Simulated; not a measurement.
Db VI, 100 electrons, occupied as [Rn] 5f14. All-electron calculation, non-relativistic Kohn-Sham, PBE, spin-polarised, spherical densities, point nucleus; relativity is left out, which matters for an element this heavy. Program: a radial shooting solver on a logarithmic mesh with Libxc functionals.

Normalised radial functions P(r) = r R(r), r in bohr:

```
   r/bohr * 5f (the largest magnitude, 1.16, reaches the edge; | marks zero)
0.0005501                             *
0.0007396                             *
0.0009865                             *
 0.001316                             *
 0.001769                             *
 0.002359                             *
 0.003147                             *
 0.004231                             *
 0.005643                             *
 0.007587                             *
  0.01012                             *
   0.0135                             *
  0.01815                             *
   0.0242                             *
  0.03254                             *
   0.0434                             |*
  0.05788                             | *
  0.07782                             |    *
   0.1038                             |        *
   0.1384                             |            *
   0.1861                             |               *
   0.2482                             |           *
   0.3338                             *
   0.4452             *               |
   0.5937   *                         |
   0.7982  *                          |
    1.065         *                   |
     1.42                  *          |
    1.909                         *   |
    2.546                            *|
    3.424                             *
    4.566                             *
```

5f: eigenvalue -89.216 eV, 1 radial node at r = 0.332 bohr, <r> = 0.840 bohr, 90 % of the charge inside 1.29 bohr.

Timing: the run behind this took 0.25 s (wall time) on one thread (processor not recorded).
